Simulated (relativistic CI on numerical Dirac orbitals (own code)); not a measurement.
**Level scheme of Cf⁷⁴⁺**

These numbers are calculated, not measured: Dirac-Coulomb-Breit CI, orbitals from a KLI potential per configuration, model QED, unscaled Slater integrals (own radial code, finite nucleus).

Configurations in the expansion (outside the closed core [Ne]): 3s2.3p6.3d6, 3s2.3p5.3d7, 3s2.3p4.3d8, 3s.3p6.3d7, 3p6.3d8, 3s.3p5.3d8, 3s2.3p6.3d5.4s, 3s2.3p6.3d5.4p, 3s2.3p4.3d7.4s, 3s2.3p6.3d5.4d, 3s2.3p5.3d6.4s, 3s2.3p6.3d5.4f, 3s2.3p6.3d4.4s2, 3s.3p6.3d6.4s, 3s2.3p6.3d5.5s, 3s2.3p5.3d5.4s2. Levels of other configurations are missing.

The lowest level is 3s2.3p6.3d6 3F_4, with 43 % of that term; Hund's rules for 3s2.3p6.3d6 give 5D with J = 4, of which the calculation keeps J, while another term leads.

```
No.  Configuration  Term  J  E (10³ cm⁻¹)   %  Next component (%)  Landé g   jj configuration (%)
  1    3s2.3p6.3d6    3F  4           0.0  43               23 5D    1.196          3d5/2^2 (100)
  2    3s2.3p6.3d6    3P  2         102.6  35               23 3D    1.208           3d5/2^2 (99)
  3    3s2.3p6.3d6    3P  0         346.1  59               32 1S                    3d5/2^2 (99)
  4    3s2.3p6.3d6    5D  4        2060.0  47               23 3H    1.174  3d3/2^3 3d5/2^3 (100)
  5    3s2.3p6.3d6    5D  3        2063.2  52               31 3F    1.285  3d3/2^3 3d5/2^3 (100)
  6    3s2.3p6.3d6    5D  1        2125.8  39               32 3P    1.191  3d3/2^3 3d5/2^3 (100)
  7    3s2.3p6.3d6    3H  6        2135.1  63               37 1I    1.082  3d3/2^3 3d5/2^3 (100)
  8    3s2.3p6.3d6    3G  5        2143.3  63               37 3H    1.116  3d3/2^3 3d5/2^3 (100)
  9    3s2.3p6.3d6    3F  2        2240.6  46               28 3P    1.000   3d3/2^3 3d5/2^3 (99)
 10    3s2.3p6.3d6    3D  3        2257.0  35               23 3G    1.061  3d3/2^3 3d5/2^3 (100)
 11    3s2.3p6.3d6    3P  0        2355.3  52               42 1S            3d3/2^3 3d5/2^3 (98)
 12    3s2.3p6.3d6    1G  4        2425.0  50               25 3F    1.041   3d3/2^3 3d5/2^3 (99)
 13    3s2.3p6.3d6    3P  1        2449.7  75               20 3D    1.279  3d3/2^3 3d5/2^3 (100)
 14    3s2.3p6.3d6    3F  3        2449.8  59               35 1F    1.044  3d3/2^3 3d5/2^3 (100)
 15    3s2.3p6.3d6    1D  2        2455.1  31               25 3P    1.104   3d3/2^3 3d5/2^3 (99)
 16    3s2.3p6.3d6    5D  2        4179.4  66               20 3P    1.398  3d3/2^2 3d5/2^4 (100)
 17    3s2.3p6.3d6    5D  0        4208.7  67               30 1S           3d3/2^2 3d5/2^4 (100)
 18    3s2.3p6.3d6    3H  4        4230.0  42               32 3F    1.096  3d3/2^2 3d5/2^4 (100)
 19    3s2.3p6.3d6    5D  3        4269.3  39               18 3G    1.192   3d3/2^2 3d5/2^4 (99)
 20    3s2.3p6.3d6    3H  5        4275.2  63               37 3G    1.073  3d3/2^2 3d5/2^4 (100)
 21    3s2.3p6.3d6    1I  6        4300.2  63               37 3H    1.040  3d3/2^2 3d5/2^4 (100)
 22    3s2.3p6.3d6    3F  3        4370.5  42               35 3G    0.980  3d3/2^2 3d5/2^4 (100)
 23    3s2.3p6.3d6    3D  1        4386.3  51               37 3P    0.965   3d3/2^2 3d5/2^4 (99)
 24    3s2.3p6.3d6    1G  4        4397.1  47               41 3G    1.023  3d3/2^2 3d5/2^4 (100)
 25    3s2.3p6.3d6    3F  2        4425.4  35               31 3P    1.038   3d3/2^2 3d5/2^4 (99)
 26    3s2.3p6.3d6    3F  2        4571.3  63               22 3P    0.895  3d3/2^2 3d5/2^4 (100)
 27    3s2.3p6.3d6    3F  4        4628.6  63               33 1G    1.144  3d3/2^2 3d5/2^4 (100)
 28    3s2.3p6.3d6    1D  2        4825.4  70               14 3P    1.031   3d3/2^2 3d5/2^4 (99)
 29    3s2.3p6.3d6    1S  0        5049.3  76               23 3P            3d3/2^2 3d5/2^4 (99)
 30    3s2.3p5.3d7   5G°  6        5875.5  56              38 3H°    1.228   3p3/2^3 3d5/2^3 (99)
```

Energies count from the lowest computed level; ° marks odd parity. Filled j subshells are mostly left out of the jj labels.

The mean weight of the leading LS term, summed over parents, in these 30 levels is 53 %, and that of the leading jj configuration (from the same eigenvectors) 99 %, so jj coupling describes them better and the LS labels are nominal.

At this charge energies of transitions that change n are usually good to better than 1 %, and those within a shell (Δn = 0) to a few per cent.

LS names give the leading component of a level, which can be under half, so a name can repeat, a term be missing and a line seem to break the LS rules.

The calculation behind this needed 2.2 s (wall time) on one thread (processor not recorded).
